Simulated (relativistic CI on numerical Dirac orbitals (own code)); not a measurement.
## Sensitivity of the levels of Pu⁴⁴⁺ to α

Computed by Dirac-Coulomb-Breit CI, separate exchange-only KLI orbitals for each configuration, derivatives by finite differences, unscaled Slater integrals, QED left out (own radial code, finite nucleus).

Configuration list (outside the closed core [Ar] 3d10 4p6 4d10): 4s²4f⁴, 4s²4f³5s, 4s²4f³5p, 4s²4f²5s², 4s4f⁵, 4f⁴5s². Levels of other configurations are missing.

With x = (α/α₀)² − 1 an excitation energy changes as ω = ω₀ + qx; K = 2q/ω₀ is the relative enhancement. Terms are leading LS components, so labels can repeat.

Lowest level 4s²4f⁴ ⁵I4.

| Level | ω₀ (cm⁻¹) | q (cm⁻¹) | K |
| --- | --- | --- | --- |
| 4s²4f⁴ ³F2 | 51816.3 | -7519 | -0.29 |
| 4s²4f⁴ ⁵I5 | 97969.9 | 116500 | 2.38 |
| 4s²4f⁴ ⁵I4 | 130332.7 | 104700 | 1.61 |
| 4s²4f⁴ ⁵I6 | 137042.2 | 125100 | 1.83 |
| 4s²4f⁴ ⁵F1 | 139598.9 | 112600 | 1.61 |
| 4s²4f⁴ ³K7 | 147848.8 | 114400 | 1.55 |
| 4s²4f⁴ ³P0 | 152501.3 | 2286 | 0.03 |
| 4s²4f⁴ ³G3 | 153008.0 | 111300 | 1.45 |
| 4s²4f⁴ ³M8 | 154242.0 | 107800 | 1.4 |
| 4s²4f⁴ ⁵G2 | 157212.9 | 111000 | 1.41 |
| 4s²4f⁴ ⁵G3 | 163244.9 | 112700 | 1.38 |
| 4s²4f⁴ ³P2 | 171969.3 | 119200 | 1.39 |
| 4s²4f⁴ ³G5 | 189675.9 | 119300 | 1.26 |
| 4s²4f⁴ ⁵F4 | 217135.1 | 129800 | 1.2 |
| 4s²4f⁴ ⁵I6 | 226358.2 | 220200 | 1.95 |
| 4s²4f⁴ ⁵D1 | 241738.4 | 119700 | 0.99 |
| 4s²4f⁴ ⁵I7 | 245570.4 | 232300 | 1.89 |
| 4s²4f⁴ ⁵G4 | 249842.5 | 144000 | 1.15 |
| 4s²4f⁴ ³M8 | 257019.9 | 230100 | 1.79 |
| 4s²4f⁴ ³H6 | 261973.3 | 129300 | 0.987 |
| 4s²4f⁴ ³H4 | 267220.4 | 225100 | 1.68 |
| 4s²4f⁴ ⁵G5 | 267475.0 | 176300 | 1.32 |
| 4s²4f⁴ ⁵F2 | 270050.1 | 197100 | 1.46 |

At this charge energies of transitions that change n are usually good to better than 1 %, and those within a shell (Δn = 0) to a few per cent.
